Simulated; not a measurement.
A set of 12 reactions (ligand exchange), with CCSD(T)/CBS values in kJ/mol:

```tsv
reaction	ΔE
`CN[CH2][GeH3]` + `OCBCl` → `ClBC[O][GeH3]` + `CNC`	-32.3
`[AlH2][CH2][CH2][GeH3]` + `OC(F)(F)F` → `FC(F)(F)[O][GeH3]` + `C[CH2][AlH2]`	-47.7
`NC(F)([SiH3])S` + `C=C=C(O)Cl` → `C=C=C(Cl)O[SiH3]` + `NC(F)S`	-96.6
`N[BH][GeH]([OH])[F]` + `CNC` → `CN(C)BN` + `[OH][GeH2][F]`	-89.5
`CB([SiH3])CF` + NH₃ → `NB([SiH3])CF` + CH₄	-145.0
`[NH]=[V]([NH2])([NH2])[NH2]` + H–F → `[NH]=[V]([NH2])([NH2])[F]` + NH₃	-83.4
`COBBr` + HBr → `BrBBr` + CH₃OH	65.5
`B[SiH](F)F` + `N[SiH](O)O` → `O[SiH](O)N[SiH](F)F` + BH₃	-114.0
`[OH][Ga]([SH])[SiH2]F` + H₂S → `[OH][Ga]([SH])[SH]` + `F[SiH3]`	-78.6
`B[Si](F)(F)F` + `C=C=CN` → `BNC=C=C` + `F[SiH](F)F`	-183.2
`[Cl][AlH][GeH3]` + CH₃SH → `C[S][AlH][GeH3]` + HCl	50.0
`[CH3][Cd][Cl]` + HBr → `[Cl][Cd][Br]` + CH₄	-155.1
```

Isolated molecules relaxed with PBE0-D4/def2-TZVP; ΔE leaves out vibrations. CCSD(T)/CBS is the MP2 limit (def2-TZVPP, def2-QZVPP) plus CCSD(T) − MP2 in def2-TZVPP, frozen cores. This one scheme is used for every species. DFT in def2-TZVPP. B3LYP here is the variant with VWN-RPA as its local correlation; programs differ in this. Elements past krypton have def2 core potentials. For Br, Cd, Ga, Ge, V outer-core shells are correlated without core-valence functions, which leaves a few kJ/mol of doubt a bond. Scalar relativity is left out up to krypton. Each species was taken in one conformer, which may not be the lowest.

Q: Give the mean, mean absolute and largest difference (level minus CCSD(T)/CBS, kJ/mol) for: PBE-D4, r2SCAN-D4, PBE0-D4, B3LYP-D4, ωB97X-V, B2PLYP, PBE, r2SCAN, PBE0, MP2/def2-TZVPP, SCS-MP2/def2-TZVPP, CCSD/def2-TZVPP, CCSD(T)/def2-TZVPP, SCS-MP2/def2-QZVPP. (Best estimate.)

A: Computed: 
```
             level  mean  mean absolute  largest
            PBE-D4   4.4            8.7    -17.0
         r2SCAN-D4  -1.9            3.9    -22.2
           PBE0-D4   1.8            4.4    -12.8
          B3LYP-D4  -1.6            4.9    -16.2
           ωB97X-V  -1.1            5.2    -20.5
            B2PLYP  -2.8            5.8    -16.6
               PBE   4.6            9.1     22.5
            r2SCAN  -1.8            4.2    -23.4
              PBE0   2.0            4.9    -16.5
    MP2/def2-TZVPP  -3.3            6.0     16.3
SCS-MP2/def2-TZVPP  -4.1            6.9     10.9
   CCSD/def2-TZVPP  -0.9            3.6     -6.2
CCSD(T)/def2-TZVPP  -0.4            3.0     11.6
SCS-MP2/def2-QZVPP  -4.1            5.7     -8.4
```

The largest T1 diagnostic in the set is 0.032, for `[NH]=[V]([NH2])([NH2])[NH2]` (customary mark 0.02).

CCSD(T)/CBS is a level of theory with its own doubt, and the functionals carry their triple-zeta basis error, so these figures describe this set and don't rank the functionals.

Wall times of runs on species here (2 to 14 atoms): PBE-D4/def2-TZVPP single point (44 runs), 0.2 to 8 s each on 2 to 4 threads, plus one NVIDIA H100 GPU for one of the runs; r2SCAN-D4/def2-TZVPP single point (44 runs), 0.45 to 13 s each on 2 to 4 threads, plus one NVIDIA H100 GPU for one of the runs; MP2/def2-QZVPP single point (32 runs), 3.8 to 37 s each on 2 to 4 threads, plus one NVIDIA H100 GPU for 2 of the runs; PBE0-D4/def2-TZVP vibrational analysis (36 runs), 1.2 s to 3.3 min each on 2 to 4 threads, plus one NVIDIA H100 GPU for one of the runs. They ran on various AMD EPYC, Arm Neoverse and Intel Xeon processors (where recorded). Some hosts and some GPUs were shared with other jobs. The program was a development build.
